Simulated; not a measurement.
The berkelium ion Bk29+, 68 electrons, occupied as [Xe] 4f14. All-electron calculation, scalar-relativistic Kohn-Sham, LB94 model potential, spin-polarised, spherical densities, finite nucleus; Fermi nuclear charge, rms radius 5.82 fm (estimated from 0.836 A^(1/3) + 0.57 fm). Program: a radial shooting solver on a logarithmic mesh with Libxc functionals.

Unscreened Slater integrals over Kohn-Sham orbitals (hartree). They are taken over the spin-up orbitals. Empty in this configuration: 5d.

\begin{tabular}{lr}
integral & value \\ \hline
F0(5p,5p) & 1.4396 \\
F2(5p,5p) & 0.77468 \\
F0(5p,5s) & 1.5015 \\
G1(5p,5s) & 0.99184 \\
F0(5p,4f) & 1.7582 \\
F2(5p,4f) & 0.57991 \\
G2(5p,4f) & 0.17521 \\
G4(5p,4f) & 0.16515 \\
F0(5p,4d) & 1.7478 \\
F2(5p,4d) & 0.59729 \\
G1(5p,4d) & 0.16796 \\
G3(5p,4d) & 0.17191 \\
F0(5p,5d) & 1.3813 \\
F2(5p,5d) & 0.73090 \\
G1(5p,5d) & 0.92183 \\
G3(5p,5d) & 0.58860 \\
F0(5s,5s) & 1.5771 \\
F0(5s,4f) & 1.8907 \\
G3(5s,4f) & 0.22037 \\
F0(5s,4d) & 1.8783 \\
G2(5s,4d) & 0.22867 \\
F0(5s,5d) & 1.4331 \\
G2(5s,5d) & 0.66978 \\
F0(4f,4f) & 2.8898 \\
F2(4f,4f) & 1.5084 \\
F4(4f,4f) & 0.97843 \\
F6(4f,4f) & 0.71389 \\
F0(4f,4d) & 2.7994 \\
F2(4f,4d) & 1.3946 \\
F4(4f,4d) & 0.90473 \\
G1(4f,4d) & 1.4978 \\
G3(4f,4d) & 1.0078 \\
G5(4f,4d) & 0.73263 \\
F0(4f,5d) & 1.6566 \\
F2(4f,5d) & 0.50867 \\
F4(4f,5d) & 0.25997 \\
G1(4f,5d) & 0.14637 \\
G3(4f,5d) & 0.15826 \\
G5(4f,5d) & 0.13436 \\
F0(4d,4d) & 2.7574 \\
F2(4d,4d) & 1.4071 \\
F4(4d,4d) & 0.95217 \\
F0(4d,5d) & 1.6472 \\
F2(4d,5d) & 0.52309 \\
F4(4d,5d) & 0.26712 \\
G0(4d,5d) & 0.12847 \\
G2(4d,5d) & 0.16099 \\
G4(4d,5d) & 0.13854 \\
F0(5d,5d) & 1.3319 \\
F2(5d,5d) & 0.70599 \\
F4(5d,5d) & 0.48955 \\
\end{tabular}

The run behind this took 0.34 s on one thread (processor not recorded).
